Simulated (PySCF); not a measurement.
Cartesian coordinates (Å):
```xyz
16

Y      0.2341    -0.6890     0.1951
O     -0.5905    -1.5259    -1.4752
C     -1.1752    -2.1059    -2.6015
H     -1.0688    -3.2116    -2.5896
H     -0.7041    -1.7415    -3.5393
H     -2.2612    -1.8790    -2.6639
O     -0.9742    -0.0444     1.7109
C     -1.8230     0.3801     2.7336
H     -2.8459    -0.0386     2.6192
H     -1.9190     1.4868     2.7472
H     -1.4458     0.0716     3.7320
O      2.2652    -0.5635     0.3767
C      3.6541    -0.4948     0.4864
H      4.0163    -1.0130     1.3998
H      4.0051     0.5575     0.5462
H      4.1594    -0.9642    -0.3849
```
Charge 0, multiplicity 1.

### Question
What HOMO, HOMO–LUMO gap, total energy, LUMO, dipole moment and charge on the central atom (Mulliken) does PySCF with TPSSh-D3(BJ)/def2-TZVP // TPSS-D3(BJ)/def2-SVP give?

### Answer

```
Item                                          Value
-------------------------------------  ------------
HOMO                                       -6.27 eV
HOMO–LUMO gap                               4.60 eV
total energy                           -384.0487 Ha
LUMO                                       -1.66 eV
dipole moment                                0.13 D
charge on the central atom (Mulliken)        1.49 e
```
